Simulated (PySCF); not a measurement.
B(H)3(PH3) cation (BH₆P), SMILES B.P (of its parts, which are bonded in the computed structure), charge +1, multiplicity 2. Atoms are numbered in the order given.

```xyz
8

B     -1.3277    -0.0855     0.0000
H     -1.7402    -0.3123     1.1152
H     -2.2149     0.8142     0.0000
H     -1.7402    -0.3123    -1.1152
P      0.5944     0.0138     0.0000
H      1.1369     0.6525     1.1222
H      1.1369     0.6525    -1.1222
H      1.1444    -1.2745     0.0000
```
Charge +1, spin multiplicity 2.

Geometry: B3LYP-D3(BJ)/def2-TZVP. The geometry has at least one imaginary mode, so it is a saddle point at that level. The multiplicity is an assumed one; other spin states were not compared. The isomer is the one that the SMILES or the coordinates give; other isomers of the formula were not compared.

Method: PySCF with B3LYP-D3(BJ)/def2-TZVP.

Frequencies are harmonic and unscaled.

Computed vibrational spectrum:
| mode | ν (cm⁻¹) | IR (km/mol) | moving atoms (share of kinetic energy) |
|---|---|---|---|
| 1 | 625i | 231.1 | H 87 %, B 13 % |
| 2 | 142 | 2.0 | H 99 % |
| 3 | 434 | 5.0 | H 92 % |
| 4 | 491 | 2.1 | H 97 % |
| 5 | 621 | 3.2 | B 50 %, H 26 %, P 25 % |
| 6 | 661 | 18.6 | H 70 %, B 21 %, P 9 % |
| 7 | 833 | 1.5 | H 81 %, B 11 % |
| 8 | 850 | 2.1 | H 82 %, B 17 % |
| 9 | 1009 | 49.3 | H 92 %, P 8 % |
| 10 | 1041 | 2.0 | H 94 % |
| 11 | 1097 | 2.6 | H 98 % |
| 12 | 1098 | 4.9 | H 98 % |
| 13 | 2011 | 64.0 | H 92 % |
| 14 | 2400 | 3.4 | H 97 % |
| 15 | 2493 | 5.2 | H 99 % |
| 16 | 2513 | 11.3 | H 90 %, B 9 % |
| 17 | 2520 | 13.3 | H 96 % |
| 18 | 2528 | 26.6 | H 94 % |
